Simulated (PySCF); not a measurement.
Bond energies at PBE/def2-TZVPP beside a composite method

PySCF, lowest determinants of a PBE0 search. The composite is CCSD(T) extrapolated to the basis-set limit from two correlation-consistent sets, with core-valence (CV) and scalar-relativistic (SR) terms as its label shows; it has no spin–orbit coupling and nothing beyond (T).

```json
{"species": "TlF", "state (unpaired electrons)": "singlet (closed shell)", "De PBE (eV)": "5.45", "De composite (eV)": "5.24", "composite": "CCSD(T)/CBS(DT)+CV", "dissociates to": "Tl + F"}
{"species": "AlSi", "state (unpaired electrons)": "quartet (σ ↑, π ↑↑)", "De PBE (eV)": "2.78", "De composite (eV)": "2.55", "composite": "CCSD(T)/CBS(TQ)+CV+SR", "dissociates to": "Al + Si"}
{"species": "IO", "state (unpaired electrons)": "doublet (π ↑)", "De PBE (eV)": "3.18", "De composite (eV)": "2.44", "composite": "CCSD(T)/CBS(TQ)", "dissociates to": "I + O"}
{"species": "AtCl", "state (unpaired electrons)": "singlet (closed shell)", "De PBE (eV)": "2.58", "De composite (eV)": "2.36", "composite": "CCSD(T)/CBS(TQ)+CV", "dissociates to": "At + Cl"}
{"species": "NaCl", "state (unpaired electrons)": "singlet (closed shell)", "De PBE (eV)": "4.06", "De composite (eV)": "4.15", "composite": "CCSD(T)/CBS(DT)+CV+SR", "dissociates to": "Na + Cl"}
{"species": "ZnSe", "state (unpaired electrons)": "singlet (closed shell)", "De PBE (eV)": "1.40", "De composite (eV)": "1.20", "composite": "CCSD(T)/CBS(TQ)", "dissociates to": "Zn + Se"}
{"species": "CdO", "state (unpaired electrons)": "triplet (σ ↑, π ↑)", "De PBE (eV)": "1.20", "De composite (eV)": "0.87", "composite": "CCSD(T)/CBS(DT)", "dissociates to": "Cd + O"}
{"species": "CsH", "state (unpaired electrons)": "singlet (closed shell)", "De PBE (eV)": "1.77", "De composite (eV)": "1.85", "composite": "CCSD(T)/CBS(TQ)", "dissociates to": "Cs + H"}
```

Question: Does PBE bind more or less than the composite, by how much on average, and where is the difference largest?

Answer: PBE/def2-TZVPP binds more on average, method and basis taken together: the mean signed difference is +0.22 eV and the mean absolute one 0.26 eV; it is largest for IO (+0.74 eV).

The molecules are drawn from runs that passed checks on state, spin purity and fit, so the hardest cases are missing and the errors look smaller than over all diatomics.

Correlated steps freeze the inner cores (5 to 23 orbitals); shallow outer-core shells are correlated. Spin–orbit coupling is left out, which matters for elements this heavy, above all for dissociation energies. Where the molecule has an RHF reference, its open-shell atoms are computed with UHF. The CCSD T1 diagnostic is raised in AlSi, CdO, IO, ZnSe, a sign that a single reference may not be enough there. States were picked by a PBE0 search and need not be the measured ground states.
